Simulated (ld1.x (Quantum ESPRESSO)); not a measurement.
# Logarithmic derivatives: P, PAW

| Item | Value |
| --- | --- |
| Element | phosphorus (P) |
| Generator | ld1.x (Quantum ESPRESSO) 7.5 |
| Type | PAW |
| Functional | LDA (PZ) |
| Relativity | non-relativistic |
| Frozen core | [He] |
| Valence charge | 13 |
| Reference configuration | 2s2 2p6 3s1 3p4 |
| Partial waves | 2s (bound): rcut 0.70, rcutus 0.80 bohr; 3s (bound): rcut 0.70, rcutus 0.80 bohr; 2p (bound): rcut 0.80, rcutus 1.00 bohr; 3p (bound): rcut 0.80, rcutus 1.00 bohr |
| Local potential | all-electron potential smoothed inside 0.80 bohr (lloc = -1) |
| Core correction | Bessel-smoothed model core inside 0.65 bohr |
| Augmentation charge | BESSEL, radius 0.60 bohr |

The phase is arctan(r·u′/u) with u = r·R(r), unwrapped; energies in Ry, scanned from -15 to 5 Ry. A pole is an energy at which the radial function vanishes at the test radius. The pseudo phase is shifted by a multiple of π to meet the all-electron one at the reference energy, and phase errors are pseudo minus all-electron; the curves can meet again beyond the range given. Levels narrower than the energy grid can be missing from the lists of poles.

Question: For each channel, where are the poles, and over which energies does the pseudopotential scatter like the atom?

Answer:

```csv
channel,radius (bohr),reference energy (Ry),"poles, all-electron","poles, pseudo",unbroken range about the reference energy with phases within 0.05 rad,phase error 1 Ry above the reference energy (rad)
s,1.10,-1.08,-11.99,-11.99,the whole range,+0.000
p,1.10,-0.45,-8.56,-8.56,the whole range,-0.000
```

The ghost test of this file was not conclusive. Its overlap operator is not positive definite in a basis up to 400 Ry (lowest eigenvalue s -0.33), so the file is unfit for use: the generalised eigenproblem breaks down once the basis is large enough, and its test numbers describe a broken file.

Phases in the p channel:

| E (Ry) | all-electron | pseudo |
| --- | --- | --- |
| -15.00 | 1.280 | 1.278 |
| -14.52 | 1.270 | 1.268 |
| -14.04 | 1.258 | 1.256 |
| -13.56 | 1.243 | 1.242 |
| -13.08 | 1.226 | 1.224 |
| -12.60 | 1.204 | 1.202 |
| -12.12 | 1.175 | 1.172 |
| -11.64 | 1.133 | 1.130 |
| -11.16 | 1.066 | 1.063 |
| -10.68 | 0.941 | 0.938 |
| -10.20 | 0.625 | 0.621 |
| -9.72 | -0.381 | -0.383 |
| -9.24 | -1.248 | -1.248 |
| -8.76 | -1.514 | -1.514 |
| -8.28 | -1.627 | -1.627 |
| -7.80 | -1.691 | -1.691 |
| -7.32 | -1.734 | -1.734 |
| -6.84 | -1.766 | -1.767 |
| -6.36 | -1.792 | -1.793 |
| -5.88 | -1.815 | -1.816 |
| -5.40 | -1.837 | -1.837 |
| -4.92 | -1.857 | -1.858 |
| -4.44 | -1.877 | -1.877 |
| -3.96 | -1.897 | -1.898 |
| -3.48 | -1.918 | -1.919 |
| -3.00 | -1.940 | -1.941 |
| -2.52 | -1.964 | -1.964 |
| -2.04 | -1.990 | -1.990 |
| -1.56 | -2.019 | -2.019 |
| -1.08 | -2.051 | -2.051 |
| -0.60 | -2.088 | -2.088 |
| -0.12 | -2.131 | -2.131 |
| 0.36 | -2.180 | -2.180 |
| 0.84 | -2.239 | -2.239 |
| 1.32 | -2.309 | -2.311 |
| 1.80 | -2.394 | -2.397 |
| 2.28 | -2.499 | -2.504 |
| 2.76 | -2.626 | -2.635 |
| 3.24 | -2.781 | -2.796 |
| 3.72 | -2.962 | -2.986 |
| 4.20 | -3.165 | -3.197 |
| 4.68 | -3.374 | -3.414 |

The calculation behind this took 2.1 s on one thread (processor not recorded).
